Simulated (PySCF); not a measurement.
## Computed properties of C2H8FNSi, SMILES C[Si](C)(N)F

Si(F)(Me)2(NH2) (C2H8FNSi), SMILES C[Si](C)(N)F. Geometry optimised at ωB97X-D3(BJ)/def2-SVP. The structure was generated by enumeration, and PubChem lists no compound with its InChIKey, so it may never have been made. Other conformers were not sampled. All values are computed for the isolated molecule unless a solvent is named; none is compared with measurement here.

**Structure.** The optimised structure has Cs symmetry. All 33 harmonic modes at ωB97X-D3(BJ)/def2-SVP (PySCF) are real, so it is a minimum. With heavy atoms numbered as in [CH3:1][Si:2]([CH3:3])([NH2:4])[F:5], the shortest bond between them is Si2–F5 at 1.647 Å and the longest C1–Si2 at 1.863 Å.

**Vibrations.** The strongest infrared lines (harmonic, unscaled, degenerate partners summed) lie at 941 cm⁻¹ (217 km/mol, Si 47 %, N 20 %, H 19 %, F 9 %), 896 cm⁻¹ (178 km/mol, Si 38 %, H 29 %, F 15 %, C 12 %), 427 cm⁻¹ (176 km/mol, H 56 %, N 36 %). The softest mode is at 135 cm⁻¹ and the zero-point energy is 65.0 kcal/mol.

**Electronic structure.** ωB97X/def2-TZVP (PySCF) places the frontier levels at -10.25 and 2.75 eV, a gap of 13.00 eV, and gives a dipole moment of 1.64 D and a mean polarisability of 54.7 bohr³. PBE/def2-TZVP (PySCF) at the same geometry gives -6.21 and -0.02 eV, so its gap is 6.81 eV narrower. An orbital gap is neither the optical nor the fundamental gap.

**Excitations.** TDA-ωB97X/def2-SVPD (PySCF) has S1 at 7.34 eV (169 nm, f = 0.057, bright); the most intense of the 10 singlets computed lies at 9.63 eV (f = 0.13). T1 (TDA) is at 7.07 eV, 0.27 eV under S1. TDA-PBE/def2-SVPD (PySCF) puts S1 at 6.06 eV. No vertical singlet excitation falls in the visible range (under 3.1 eV).

**NMR.** GIAO shifts at PBE0/pcSseg-1 (PySCF) (non-relativistic, atoms alike by connectivity averaged): ¹³C at -0.4 ppm against TMS; ¹H from 0.4 to 1.2 ppm against TMS; ²⁹Si at 12.7 ppm against TMS; ¹⁹F at -146.6 ppm against CFCl3.
